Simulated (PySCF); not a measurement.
Geometry (Å), X unknown:
```json
{"atom": "X1", "x": "0.06", "y": "0.26", "z": "-1.28"}
{"atom": "C2", "x": "1.50", "y": "-0.42", "z": "0.10"}
{"atom": "C3", "x": "2.71", "y": "-0.88", "z": "-0.21"}
{"atom": "H4", "x": "1.17", "y": "-0.35", "z": "1.14"}
{"atom": "H5", "x": "3.07", "y": "-0.95", "z": "-1.24"}
{"atom": "H6", "x": "3.40", "y": "-1.19", "z": "0.58"}
{"atom": "C7", "x": "-1.46", "y": "0.44", "z": "0.17"}
{"atom": "C8", "x": "-2.71", "y": "0.83", "z": "-0.08"}
{"atom": "H9", "x": "-1.13", "y": "0.17", "z": "1.18"}
{"atom": "H10", "x": "-3.07", "y": "1.10", "z": "-1.07"}
{"atom": "H11", "x": "-3.43", "y": "0.90", "z": "0.74"}
```

Total charge 0, multiplicity 1, PBE0-D3(BJ)/def2-SVP geometry.

GIAO shieldings of the other atoms, PBE0, x2c-TZVPall-2c with free s on X and pcSseg-1 elsewhere, two-component X2C with screened spin–orbit coupling, gas phase (PySCF).

```csv
atoms,spin-free (ppm),with spin–orbit (ppm)
C2/C7,36.2,60.2
C3/C8,54.1,53.4
H4/H9,24.67,24.10
H5/H6/H10/H11,25.31,25.01
```

The difference holds spin–orbit coupling.

Q: What is X, and roughly what is its own shielding with spin–orbit coupling?

A: X is tellurium (Te); σ = 3325 ppm at X1. The compound is Te(vinyl)2 (SMILES C=C[Te]C=C).

Of two timed runs behind this (inputs of 11 atoms), the shorter took 20 s of wall time and the longer 64 s, on one thread of AMD EPYC 9B45. The hosts were shared with other jobs.
